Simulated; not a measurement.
CeCl3 (SMILES [Cl][Ce]([Cl])[Cl]), doublet, geometry from GFN2-xTB (such geometries of metal compounds can be far from the true shape) (core potentials on Ce).

Here is a job for the program.
Input:
```yaml
crystal:
  periodic: [false, false, false]
  atoms:
    - {symbol: Ce, position_ang: [-0.19997989, 0.17171609, 0.49563807]}
    - {symbol: Cl, position_ang: [-1.58911817, -1.32918991, -0.90375976]}
    - {symbol: Cl, position_ang: [0.35878579, 1.86556014, -1.22465596]}
    - {symbol: Cl, position_ang: [1.91261672, -1.12222513, 0.43741526]}
basis:
  gaussian:
    orbitals: def2-SVP
hamiltonian:
  xc: pbe
magnetization: {spin_polarized: true, initial_magnetization: 1}
```

Problem. Estimate the <S^2> that PBE/def2-SVP run with an electronic-structure code returns for this input.

Solution. 0.752

Problem. Predict the number of basis functions from PBE/def2-SVP.

Solution. 132

Problem. Estimate the total energy that PBE/def2-SVP returns for this input.

Solution. -1854.8778 Eh
